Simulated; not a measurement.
Problem. These are the eigenvalues of the occupied orbitals of an atom or ion with whole-number occupations (eV). Method: scalar-relativistic Kohn-Sham, r2SCAN, spin-polarised, spherical densities, finite nucleus; meta-GGA in the generalised Kohn-Sham scheme; Fermi nuclear charge, rms radius of each element as measured or else 0.836 A^(1/3) + 0.57 fm; computed with a radial shooting solver on a logarithmic mesh with Libxc functionals.

| orbital | eigenvalue |
|---|---|
| 1s up | -212204.4 |
| 1s down | -212204.3 |
| 2s up | -44056.07 |
| 2s down | -44056.07 |
| 2p up | -32177.41 |
| 2p down | -32177.40 |
| 3s up | -11942.05 |
| 3s down | -11942.04 |
| 3p up | -8784.122 |
| 3p down | -8784.112 |
| 3d up | -7007.530 |
| 3d down | -7007.521 |
| 4s up | -3492.339 |
| 4s down | -3492.321 |
| 4p up | -2471.064 |
| 4p down | -2471.048 |
| 4d up | -1793.692 |
| 4d down | -1793.674 |
| 4f up | -1185.043 |
| 4f down | -1185.025 |
| 5s up | -946.9731 |
| 5s down | -946.9220 |
| 5p up | -606.4059 |
| 5p down | -606.3683 |
| 5d up | -355.5225 |
| 5d down | -355.4799 |
| 6s up | -193.4145 |
| 6s down | -193.2960 |
| 5f up | -127.6730 |
| 5f down | -127.6129 |
| 6p up | -96.3949 |
| 6p down | -96.3553 |
| 6d up | -27.1958 |
| 6d down | -27.0076 |
| 7s up | -22.5687 |
| 7s down | -21.5159 |
| 7p up | -6.0245 |
| 7p down | -4.3445 |

Which element is it, and in what charge state? The configuration may be excited. Open shells, if any, are filled with parallel spins first.

Solution. Z = 116, livermorium, charge 0: Lv in [Rn] 5f14 6d10 7s2 7p4. The list shows which subshells hold electrons but not how many an open one holds; the 1s level, -7798.4 hartree, gives Z - s = 124.9 by -(Z - s)^2/2, which with screening and relativity narrows Z to a few neighbours, and the depths of the outer levels then fix element, charge and occupations together.

The calculation behind this needed 0.38 s of wall time on one thread (processor not recorded).
